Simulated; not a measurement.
The nobelium ion No14+, 88 electrons, occupied as [Hg] 5f7 6p1 (the NIST ground configuration). Method: scalar-relativistic Kohn-Sham, BLYP, spin-polarised, spherical densities, finite nucleus; open shells are filled with parallel spins first (spin-orbit coupling, left out, can overturn this in heavy ions); Fermi nuclear charge, rms radius 5.9 fm (estimated from 0.836 A^(1/3) + 0.57 fm); computed with a radial shooting solver on a logarithmic mesh with Libxc functionals.

Unscreened Slater integrals over Kohn-Sham orbitals (hartree). They are taken over the spin-up orbitals.

F0(6p,6p): 0.73989
F2(6p,6p): 0.40846
F0(6p,5f): 0.84442
F2(6p,5f): 0.36906
G2(6p,5f): 0.18010
G4(6p,5f): 0.14756
F0(6p,6s): 0.78552
G1(6p,6s): 0.49486
F0(6p,5d): 0.87812
F2(6p,5d): 0.33067
G1(6p,5d): 0.095126
G3(6p,5d): 0.095655
F0(5f,5f): 1.0871
F2(5f,5f): 0.56432
F4(5f,5f): 0.37942
F6(5f,5f): 0.28308
F0(5f,6s): 0.93098
G3(5f,6s): 0.24871
F0(5f,5d): 1.1760
F2(5f,5d): 0.60183
F4(5f,5d): 0.40351
G1(5f,5d): 0.74405
G3(5f,5d): 0.46956
G5(5f,5d): 0.33921
F0(6s,6s): 0.84733
F0(6s,5d): 0.97742
G2(6s,5d): 0.17514
F0(5d,5d): 1.2956
F2(5d,5d): 0.68786
F4(5d,5d): 0.47220

Derived for the open shells (J is the average intra-shell exchange parameter used in DFT+U). 5f: F4/F2 = 0.672, F6/F2 = 0.502, J = (286 F2 + 195 F4 + 250 F6)/6435 = 0.04758 hartree. 6p: J = F2/5 = 0.08169 hartree.

The run behind this took 0.41 s of wall time on one thread (processor not recorded).
